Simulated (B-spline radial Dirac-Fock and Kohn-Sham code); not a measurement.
Auger decay of the M5 hole in Bk²⁺

System: the Bk²⁺ ion, configuration [Rn] 5f9, inside a Watson sphere of charge -2 and radius 2.7 Å (a model of the Madelung potential; inside it an electron's potential energy is raised by 10.7 eV).

Input file task.json (cfg lists n, l and occupation; rrms is the nuclear radius in fm):

```json
{"items": [{
  "Z": 97,
  "q": 2,
  "cfg": [[1, 0, 2], [2, 0, 2], [2, 1, 6], [3, 0, 2], [3, 1, 6], [3, 2, 10], [4, 0, 2], [4, 1, 6], [4, 2, 10], [4, 3, 14], [5, 0, 2], [5, 1, 6], [5, 2, 10], [5, 3, 9], [6, 0, 2], [6, 1, 6]],
  "A": 247,
  "rrms": 5.8153,
  "watson": [-2, 2.7],
  "do": ["binding", "quiet", "decay"],
  "holes": ["K", "L1", "L2", "L3", "M1", "M2", "M3", "M4", "M5", "N1", "N2", "N3", "N4", "N5", "N6", "N7"]
}]}
```

Command: `python xray_run.py task.json out`

Model: independent-particle radiative and Coulomb Auger rates from relativistic LDA hole-state orbitals, with Dirac-Fock energies. Program: a B-spline atomic structure program. Kinetic energies are configuration averages from the vacuum level; the two-hole energies are estimated from single-hole states.

| transition | kinetic energy (eV) | width (meV) | share (%) |
| --- | --- | --- | --- |
| M5-N1N5 | 1426.4 | 125 | 3.1 |
| M5-N2N5 | 1611.5 | 126 | 3.1 |
| M5-N1N7 | 1829.0 | 72.5 | 1.8 |
| M5-N3N5 | 1930.8 | 178 | 4.4 |
| M5-N2N7 | 2015.0 | 47.6 | 1.2 |
| M5-N4N5 | 2221.6 | 259 | 6.4 |
| M5-N5N5 | 2279.4 | 283 | 7.0 |
| M5-N4N7 | 2625.7 | 160 | 3.9 |
| M5-N5N6 | 2668.0 | 249 | 6.1 |
| M5-N5N7 | 2685.6 | 404 | 10.0 |
| M5-N5O4 | 3062.3 | 51.5 | 1.3 |
| M5-N6N7 | 3071.3 | 721 | 17.8 |
| M5-N5O5 | 3074.8 | 94.5 | 2.3 |
| M5-N7N7 | 3087.4 | 491 | 12.1 |
| M5-N7O5 | 3479.7 | 62.5 | 1.5 |
| M5-N7O7 | 3605.6 | 55.6 | 1.4 |

The listed channels hold 83 % of the non-radiative rate. Summed by principal shells, of 4.06 eV in all: MNN 80.4 %, MNO 17.8 %, MOO 1.1 %, MNP 0.7 %.

Values without a named source are computed, but for edge energies of neutral atoms, which are taken from tables.
